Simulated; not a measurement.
Reactions of C2H8ClGeNO, SMILES `C[NH][GeH]([Cl])[O]C`.

Calculated with an electronic-structure code (gas phase, PBE0-D4/def2-TZVP geometries, no zero-point term in ΔE). CBS: MP2 limit from def2 TZ/QZ plus the TZ coupled-cluster correction, frozen cores. This one scheme is used for every species. DFT in def2-TZVPP. For Ge outer-core shells are correlated without core-valence functions, which leaves a few kJ/mol of doubt a bond. Scalar relativity is left out up to krypton. Each species was taken in one conformer, which may not be the lowest.

```
                                                                                       reaction  CCSD(T)/CBS(def2) (kcal/mol)
               `C[NH][GeH]([Cl])[O]C` + `NB(F)[SiH3]` → `CNB(F)[SiH3]` + `C[O][GeH]([NH2])[Cl]`                          -0.7
 `C[NH][GeH]([Cl])[O]C` + `[CH3][AlH][GeH3]` → `[CH3][AlH][GeH2][CH3]` + `C[NH][GeH]([OH])[Cl]`                         -19.4
`C[NH][GeH]([Cl])[O]C` + `[NH2][Al]([OH])[SH]` → `C[NH][Al]([OH])[SH]` + `C[NH][GeH]([OH])[Cl]`                             ?
                                  `C[NH][GeH]([Cl])[O]C` + H₂S → `C[O][GeH]([SH])[Cl]` + CH₃NH₂                          -7.4
                       `C[NH][GeH]([Cl])[O]C` + `O[SiH3]` → `C[O][GeH]([Cl])[O][SiH3]` + CH₃NH₂                          -9.3
                     `C[NH][GeH]([Cl])[O]C` + `CC(C)Cl` → `CC(C)(C)Cl` + `C[O][GeH]([NH2])[Cl]`                             ?
```

Task: Fill in the missing values. (Best estimate.)

Result: The calculation gave: `C[NH][GeH]([Cl])[O]C` + `[NH2][Al]([OH])[SH]` → `C[NH][Al]([OH])[SH]` + `C[NH][GeH]([OH])[Cl]`: -3.1 kcal/mol; `C[NH][GeH]([Cl])[O]C` + `CC(C)Cl` → `CC(C)(C)Cl` + `C[O][GeH]([NH2])[Cl]`: -12.3 kcal/mol.

Largest T1 diagnostic: 0.013, for `NB(F)[SiH3]`.

Wall times of runs on species here (3 to 14 atoms): PBE0-D4/def2-TZVPP single point (16 runs), 0.25 to 6.5 s each on 2 to 4 threads, plus one NVIDIA H100 GPU for 2 of the runs; PBE0-D4/def2-TZVP vibrational analysis (9 runs), 2.9 s to 10 min each on 2 to 4 threads. They ran on various AMD EPYC, Arm Neoverse and Intel Xeon processors (where recorded). Some hosts and some GPUs were shared, so the times are rough. The program was a development build.
